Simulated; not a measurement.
Input:

Input:
```yaml
crystal:
  periodic: [false, false, false]
  atoms:
    - {symbol: Sn, position_ang: [-0.00000000, -0.00000000, -0.60735660]}
    - {symbol: Cl, position_ang: [0.00000000, 0.00000000, 1.78634293]}
basis:
  gaussian:
    orbitals: def2-TZVP
hamiltonian:
  xc: {name: PBE0}
magnetization: {spin_polarized: true, initial_magnetization: 1}
relax: {f_tol: 0.003, max_steps: 100}
```

Task: Which total energy does the run end on?

Result: -674.40122 Eh (PBE0/def2-TZVP). The basis has 87 functions.
